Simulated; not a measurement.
At67+, 18 electrons, occupied as [Ar].

Calculated with a radial shooting solver on a logarithmic mesh with Libxc functionals: scalar-relativistic Kohn-Sham, PBE, spin-polarised, spherical densities, finite nucleus; Fermi nuclear charge, rms radius 5.5391 fm.

Energy parts (hartree):
part                       energy
total                 -17713.6269
kinetic                20856.7156
electron-nucleus      -40119.6229
Hartree                 1760.8410
exchange-correlation    -211.5605

Orbitals (lengths in bohr, moments of r in powers of bohr; r(90%) holds 90 % of the orbital's charge):
orbital  occ.  eigenvalue (hartree)      <r^2>  r(90%)
1s          2             -3724.038  0.0003252  0.0281
2s          2             -834.8785   0.004827  0.0992
2p          6             -740.4776   0.004140  0.0949
3s          2             -327.3635    0.02784   0.228
3p          6             -299.9832    0.02813   0.231
3d          0             -278.4501    0.02215   0.211
4s          0             -171.6199    0.09785   0.415

The highest occupied level is 3p at -8163.0 eV. Summed over all electrons, <r^2> = 0.2596 bohr^2, which gives a Langevin (diamagnetic) susceptibility term of -0.206 x 10^-6 cm^3/mol.

The run behind this took 0.13 s (wall time) on one thread (processor not recorded).
